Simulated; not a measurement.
`[CH3][AlH][CH]=O` + H₂O → `[CH3][AlH][OH]` + `C=O` at 298.15 K and 1 bar (formal hydrolysis of the Al–C bond).

Computed with an electronic-structure code on PBE0-D4/def2-TZVP structures; ΔE is electronic, products minus reactants. CCSD(T)/CBS is the MP2 limit (def2-TZVPP, def2-QZVPP) plus CCSD(T) − MP2 in def2-TZVPP, frozen cores. This one scheme is used for every species. Each species was taken in one conformer, which may not be the lowest.

```
           species  CCSD(T)/CBS energy (Eh)  H − E (kJ/mol)  S (J/(mol·K))
`[CH3][AlH][CH]=O`               -396.26377           176.0          349.6
               H₂O                -76.37941            66.4          188.7
  `[CH3][AlH][OH]`               -358.31021           163.6          305.3
             `C=O`               -114.39408            80.1          218.6
```

H − E and S are ideal-gas, rigid-rotor, harmonic terms from PBE0-D4/def2-TZVP, for one conformer and one mirror image of each species. 1 Eh = 2625.50 kJ/mol, R = 8.31446 J/(mol·K).

Problem. By hand: ΔE, ΔH, ΔS and ΔG.

Solution. ΔE = (-358.31021) + (-114.39408) − (-396.26377) − (-76.37941) = -0.06111 Eh = -160.4 kJ/mol. Δ(H − E) = 163.6 + 80.1 − 176.0 − 66.4 = 1.3, so ΔH = -159.1 kJ/mol. ΔS = 305.3 + 218.6 − 349.6 − 188.7 = -14.4 J/(mol·K). ΔG = -159.1 − 298.15 × (-14.4)/1000 = -154.8 kJ/mol.

Problem. By hand: the equilibrium constant, and the temperature at which ΔG would vanish if ΔH and ΔS stayed fixed.

Solution. log₁₀ K = −ΔG/(RT ln 10) = 27.1. ΔG = 0 at ΔH/ΔS = 11049 K, far beyond where these terms or the molecules hold.

The number of gas molecules stays the same, so ΔS is small and ΔH decides. A doubt of 5 kJ/mol in ΔE shifts log₁₀ K by 0.9 here. Other conformers and mirror images would add mixing entropy, several J/(mol·K) or more a flexible species. Modes under 60 cm⁻¹, often nearly free rotors, make the harmonic entropy too high. These are equilibria of isolated gas molecules and say nothing of rates. Largest T1 diagnostic: 0.015 (customary marks: 0.02 for closed shells, 0.045 for open ones).

Wall-clock times of runs on species here (3 to 9 atoms): PBE0-D4/def2-TZVPP single point (4 runs), 0.2 to 3.4 s each; CCSD(T)/def2-QZVPP single point (2 runs), 1.4 to 7 s each; PBE0-D4/def2-TZVP relaxation (4 runs), 0.8 to 34 s each; MP2/def2-QZVPP single point (2 runs), 18 to 20 s each; CCSD(T)/def2-TZVPP single point (4 runs), 0.3 to 69 s each; PBE0-D4/def2-TZVP vibrational analysis (4 runs), 0.8 s to 2.2 min each. They ran on 2 threads of Arm Neoverse V1 (where recorded). Some hosts were shared with other jobs. The program was a development build.
